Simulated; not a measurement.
Results of a calculation; reference values are marked as such.
All-electron atom: Fe18+ in [He] 2s1.75 2p4.25 (fractional occupations, a model configuration).

Code: a radial shooting solver on a logarithmic mesh with Libxc functionals. Model: Dirac Kohn-Sham, PBEsol, spin-unpolarised, spherical densities, point nucleus; open shells fill j = l - 1/2 first.

Energy parts (Ry):
total: -2099.97925
kinetic: 2134.58233
electron-nucleus: -4504.26261
Hartree: 335.38066
exchange-correlation: -65.67963

Orbitals (lengths in bohr, moments of r in powers of bohr; r(90%) holds 90 % of the orbital's charge):
\begin{tabular}{lrrrr}
orbital & occ. & eigenvalue (Ry) & <1/r> & r(90%) \\ \hline
1s1/2 & 2 & -573.3627 & 26.00 & 0.104 \\
2s1/2 & 1.75 & -111.5051 & 5.848 & 0.393 \\
2p1/2 & 2 & -104.6939 & 5.790 & 0.358 \\
2p3/2 & 2.25 & -103.6611 & 5.690 & 0.361 \\
\end{tabular}

The highest occupied level is 2p3/2 at -1410.4 eV. The density falls to 0.001 e/bohr^3 at r = 0.84 bohr. Summed over all electrons, <r^2> = 0.3973 bohr^2, which gives a Langevin (diamagnetic) susceptibility term of -0.315 x 10^-6 cm^3/mol.

The calculation behind this took 0.05 s of wall time on one thread (processor not recorded).
